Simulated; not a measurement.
Ionisation of the berkelium ion Bk+, [Rn] 5f9 7s1, to [Rn] 5f9 as the strength of local exchange is varied. All-electron calculation, scalar-relativistic Kohn-Sham, Slater X-alpha exchange (alpha = 2/3 is LDA exchange), no correlation, spin-polarised, spherical densities, point nucleus; open shells are filled with parallel spins first (spin-orbit coupling, left out, can overturn this in heavy ions). Program: a radial shooting solver on a logarithmic mesh with Libxc functionals.

| alpha | E(Bk+) (hartree) | exchange (hartree) | IE (eV) | -e of the level emptied (eV) | <r> of it (bohr) |
|---|---|---|---|---|---|
| 0.601 | -32002.2406 | -444.8716 | 11.622 | 8.858 (7s) | 3.665 |
| 0.667 | -32051.5798 | -494.5340 | 12.021 | 9.274 (7s) | 3.610 |
| 0.791 | -32144.4956 | -588.2657 | 12.794 | 10.089 (7s) | 3.511 |
| 0.835 | -32177.5340 | -621.6588 | 13.075 | 10.387 (7s) | 3.477 |
| 0.863 | -32198.5770 | -642.9454 | 13.256 | 10.580 (7s) | 3.456 |
| 0.928 | -32247.4825 | -692.4696 | 13.681 | 11.033 (7s) | 3.408 |
| 1.002 | -32303.2541 | -749.0361 | 14.174 | 11.562 (7s) | 3.355 |

NIST Atomic Spectra Database: 11.9 +/- 0.4 eV (semi-empirical). The Delta-SCF value meets it near alpha = 0.65. Open shells are spherical and high-spin; term and fine-structure splittings are not resolved. Spin-orbit splitting is averaged out at the scalar-relativistic level.

Run times: 14 timed runs behind this needed 0.45 to 0.5 s of wall time each (median 0.48 s), on one thread (processor not recorded).
